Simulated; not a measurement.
# Redistribution: C3H4BrF + C2H2F2 → C3H4F2 + C2H2BrF

Gas-phase species: C3H4BrF `FC/C=C\Br`, singlet; C2H2F2 (vinylidene fluoride) `C=C(F)F`, singlet; C3H4F2 `F/C=C\CF`, singlet; C2H2BrF `C=C(F)Br`, singlet. The partners trade Br for F; both sit on C, so the bond types are kept.

Shapes, held fixed at every level: PBE0-D4/def2-TZVP. Flexible molecules stand in one conformer, not always the lowest. Programs: an electronic-structure code. Electronic energies: no zero-point or thermal term.

(1) Estimate ΔE of this reaction.

Results:

(1) The highest level, CCSD(T)/def2-TZVPP, gives ΔE = +25.9 kJ/mol; the levels span +22.1 to +27.8. The column of differences is taken from that level and isn't an error. No measured value is set beside it here. Relativity is left out for Br. Outer-core shells of Br are correlated, in sets that cover them unevenly.

```csv
level,kind,ΔE (kJ/mol),less CCSD(T)/def2-TZVPP
PBE-D4/def2-TZVPP,GGA,+22.1,-3.8
PBE0-D4/def2-TZVPP,global hybrid,+26.4,+0.5
wB97M-V/def2-TZVPP,range-separated hybrid,+24.9,-1.0
wB97X-V/def2-TZVPP,range-separated hybrid,+24.3,-1.6
B2PLYP/def2-TZVPP,double hybrid,+23.4,-2.5
MP2/def2-TZVPP,perturbation theory,+27.8,+1.9
CCSD/def2-TZVPP,coupled cluster or CI,+26.6,+0.7
CCSD(T)/def2-TZVPP,coupled cluster or CI,+25.9,0.0
```

Timing: 26 timed runs behind this (inputs of 6 to 9 atoms) needed 2.3 s to 3.1 min of wall time each (median 7.5 s), on 2 to 4 threads of Arm Neoverse V2 (where recorded), plus one NVIDIA H100 GPU for one of the runs. Some hosts and some GPUs were shared with other jobs. The program was a development build.
